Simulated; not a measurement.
Species: Pu91+. Configuration: [He] 2s1. All-electron calculation, Dirac Kohn-Sham, exchange-only PBE, spin-unpolarised, spherical densities, finite nucleus; Fermi nuclear charge, rms radius 5.8948 fm. Program: a radial shooting solver on a logarithmic mesh with Libxc functionals.

Radial electron density D(r) = 4 pi r^2 rho(r):

r (bohr)  D(r) (e/bohr)
0.001227          29.15
0.001475          36.43
0.001787          45.48
0.002148          55.57
0.002582          66.94
0.003104          79.27
0.003731          91.96
0.004521          104.6
0.005434          114.8
0.006531          121.5
0.007851          123.2
0.009437          118.6
0.01134           107.3
0.01374           89.44
0.01652           69.25
0.01986           49.76
0.02387           34.58
0.02869           25.66
0.03449           22.31
0.04179           21.49
0.05023           19.75
0.06038           15.51
0.07258           9.783
0.08724           4.739
0.1049            1.681
0.1271           0.3850
0.1527          0.05991
0.1836         0.005526

D(r) has 1 maximum, at r = 0.00754 bohr.

Run time: the run behind this took 0.03 s of wall time on one thread (processor not recorded).
